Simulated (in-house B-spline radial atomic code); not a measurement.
Ionisation energies along the 20-electron series, configuration 1s2 2s2 2p6 3s2 3p6 3d3/2(2), as differences of self-consistent energies. Dirac energy differences include first-order Breit, QED and recoil terms. NIST's values go from ground level to ground level; the uncertainty of those that are theory runs from under 0.1 % in few-electron ions to several per cent in heavy many-electron ones. Computed with a B-spline radial code for spherical atoms: Dirac-Hartree-Fock, jj configuration that fills j = l - 1/2 first, finite nuclei.

A number in brackets counts the electrons of a j subshell.

| ion | configuration after | ionisation energy (eV) | IE/(q+1)² (eV) | -ε less Coulomb ΔSCF (eV) | Breit and QED recoil part (eV) | tabulated value (eV) | computed minus tabulated (eV) |
| --- | --- | --- | --- | --- | --- | --- | --- |
| Bi63+ | [Ar] 3d3/2(1) | 6971.8 | 1.7021 | 2.0573 | -6.5698 | 6977 | -5 |
| Po64+ | [Ar] 3d3/2(1) | 7185.5 | 1.7007 | 2.0615 | -6.8791 | 7191 | -5 |
| At65+ | [Ar] 3d3/2(1) | 7402.6 | 1.6994 | 2.0657 | -7.1983 | 7410 | -7 |
| Rn66+ | [Ar] 3d3/2(1) | 7623.1 | 1.6982 | 2.0699 | -7.5274 | 7630 | -7 |
| Fr67+ | [Ar] 3d3/2(1) | 7847.1 | 1.697 | 2.0741 | -7.8668 | 7850 | -3 |
| Ra68+ | [Ar] 3d3/2(1) | 8074.4 | 1.6959 | 2.0783 | -8.2166 | 8080 | -6 |
| Ac69+ | [Ar] 3d3/2(1) | 8305.2 | 1.6949 | 2.0825 | -8.5769 | 8310 | -5 |
| Th70+ | [Ar] 3d3/2(1) | 8539.5 | 1.694 | 2.0867 | -8.948 | 8550 | -11 |
| Pa71+ | [Ar] 3d3/2(1) | 8777.2 | 1.6931 | 2.0908 | -9.3301 | 8780 | -3 |
| U72+ | [Ar] 3d3/2(1) | 9018.4 | 1.6923 | 2.095 | -9.7233 | 9030 | -12 |
| Np73+ | [Ar] 3d3/2(1) | ? | ? | ? | ? | ? | ? |
| Pu74+ | [Ar] 3d3/2(1) | 9511.3 | 1.6909 | 2.1034 | -10.544 | 9520 | -9 |
| Am75+ | [Ar] 3d3/2(1) | 9763.0 | 1.6903 | 2.1075 | -10.971 | 9770 | -7 |
| Cm76+ | [Ar] 3d3/2(1) | ? | ? | ? | ? | ? | ? |
| Bk77+ | [Ar] 3d3/2(1) | ? | ? | ? | ? | ? | ? |
| Cf78+ | [Ar] 3d3/2(1) | 10539.4 | 1.6887 | 2.1199 | -12.327 | 10550 | -11 |
| Es79+ | [Ar] 3d3/2(1) | 10805.3 | 1.6883 | 2.1241 | -12.803 | 10810 | -5 |
| Fm80+ | [Ar] 3d3/2(1) | 11074.8 | 1.688 | 2.1282 | -13.292 | 11080 | -5 |

(1) Fill in the row of Np73+.

(2) Fill in the row of Cm76+.

(3) Fill in the row of Bk77+.

Results:

(1) ionisation energy (eV): 9263.1; IE/(q+1)² (eV): 1.6916; -ε less Coulomb ΔSCF (eV): 2.0992; Breit and QED recoil part (eV): -10.128; tabulated value (eV): 9270; computed minus tabulated (eV): -7.

(2) ionisation energy (eV): 10018.2; IE/(q+1)² (eV): 1.6897; -ε less Coulomb ΔSCF (eV): 2.1117; Breit and QED recoil part (eV): -11.411; tabulated value (eV): 10020; computed minus tabulated (eV): -2.

(3) ionisation energy (eV): 10277.0; IE/(q+1)² (eV): 1.6892; -ε less Coulomb ΔSCF (eV): 2.1158; Breit and QED recoil part (eV): -11.863; tabulated value (eV): 10280; computed minus tabulated (eV): -3.

Cost: 36 timed runs behind this needed 0.19 to 0.32 s of wall time each (median 0.29 s), on one thread (processor not recorded).
